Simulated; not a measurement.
Reactions of `[NH2][Al]([NH2])[O][SiH3]`.

Program: an electronic-structure code. Geometries: PBE0-D4/def2-TZVP. ΔE: electronic, gas phase. CCSD(T)/CBS adds triple-zeta CCSD(T) − MP2 to the extrapolated MP2 energy (def2 sets, frozen cores). This one scheme is used for every species. For Br outer-core shells are correlated without core-valence functions, which leaves a few kJ/mol of doubt a bond. Scalar relativity is left out up to krypton. Each species was taken in one conformer, which may not be the lowest.

| reaction | HF/CBS(def2) (eV) | CCSD(T)/CBS(def2) (eV) |
| --- | --- | --- |
| `[NH2][Al]([NH2])[O][SiH3]` + `[NH2][AlH][OH]` → `[NH2][Al]([OH])[SiH3]` + `[NH2][Al]([NH2])[OH]` | 1.44 | 1.09 |
| `[NH2][Al]([NH2])[O][SiH3]` + H₂S → `[NH2][Al]([NH2])[SH]` + `O[SiH3]` | 0.68 | 0.52 |
| `[NH2][Al]([NH2])[O][SiH3]` + NH₃ → `[NH2][Al]([NH2])[NH2]` + `O[SiH3]` | 0.96 | 0.85 |
| `[NH2][Al]([NH2])[O][SiH3]` + H–F → `[NH2][Al]([NH2])[F]` + `O[SiH3]` | -0.29 | -0.26 |
| `[NH2][Al]([NH2])[O][SiH3]` + HBr → `[NH2][Al]([NH2])[Br]` + `O[SiH3]` | -0.03 | -0.09 |
| `[NH2][Al]([NH2])[O][SiH3]` + `CC(O)O` → `OC(O)C[SiH3]` + `[NH2][Al]([NH2])[OH]` | 1.61 | 1.25 |

Largest T1 diagnostic: 0.013, for `[NH2][Al]([OH])[SiH3]`.

Wall times of runs on species here (2 to 13 atoms): PBE0-D4/def2-TZVP relaxation (15 runs), 0.6 to 90 s each; PBE0-D4/def2-TZVP vibrational analysis (15 runs), 1.2 s to 3.5 min each. They ran on 2 to 4 threads of various AMD EPYC and Arm Neoverse processors (where recorded). Some hosts were shared, so the times are rough. The program was a development build.
